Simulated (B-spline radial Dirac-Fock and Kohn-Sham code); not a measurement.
## Scattering functions of Bk⁷⁷⁺

System: berkelium as Bk⁷⁷⁺, configuration 1s2 2s2 2p6 3s2 3p6 3d2.

Input file task.json (cfg lists n, l and occupation; rrms is the nuclear radius in fm):

```json
{"items": [{
  "Z": 97,
  "q": 77,
  "cfg": [[1, 0, 2], [2, 0, 2], [2, 1, 6], [3, 0, 2], [3, 1, 6], [3, 2, 2]],
  "A": 247,
  "rrms": 5.8153,
  "do": ["scatter"],
  "s": [0.0, 0.05, 0.1, 0.15, 0.2, 0.25, 0.3, 0.35, 0.4, 0.45, 0.5, 0.6, 0.7, 0.8, 0.9, 1.0, 1.1, 1.2, 1.4, 1.6, 1.8, 2.0, 2.5, 3.0, 3.5, 4.0, 5.0, 6.0],
  "pz": [0, 0.1, 0.2, 0.3, 0.4, 0.5, 0.6, 0.8, 1.0, 1.2, 1.4, 1.6, 1.8, 2.0, 2.5, 3.0, 4.0, 5.0, 7.0, 10.0, 15.0, 20.0, 30.0, 40.0, 60.0, 100.0],
  "hv_scatter": [1000, 2000, 5000, 17479.3, 20000, 30000, 50000, 200000]
}]}
```

Command: `python xray_run.py task.json out`

Calculated with a radial B-spline solver, using Dirac-Fock densities. f₀ is the Fourier transform of the spherical electron density, S the Waller-Hartree incoherent function, and s = sin θ/λ.

```tsv
s (Å⁻¹)	f₀	S
0	20.000	0.000
0.05	19.996	0.004
0.1	19.984	0.017
0.15	19.964	0.038
0.2	19.936	0.067
0.25	19.900	0.104
0.3	19.856	0.149
0.35	19.805	0.202
0.4	19.746	0.263
0.45	19.679	0.332
0.5	19.605	0.408
0.6	19.435	0.581
0.7	19.237	0.782
0.8	19.012	1.008
0.9	18.763	1.256
1	18.489	1.524
1.1	18.195	1.811
1.2	17.880	2.113
1.4	17.201	2.753
1.6	16.468	3.426
1.8	15.697	4.115
2	14.906	4.805
2.5	12.936	6.468
3	11.123	7.965
3.5	9.582	9.265
4	8.350	10.374
5	6.700	12.109
6	5.742	13.384
```

f₀ starts at the number of electrons, 20, and has fallen to half at s ≈ 3.36 Å⁻¹. The sum of ⟨r²⟩ over the electrons is 0.2176 bohr².
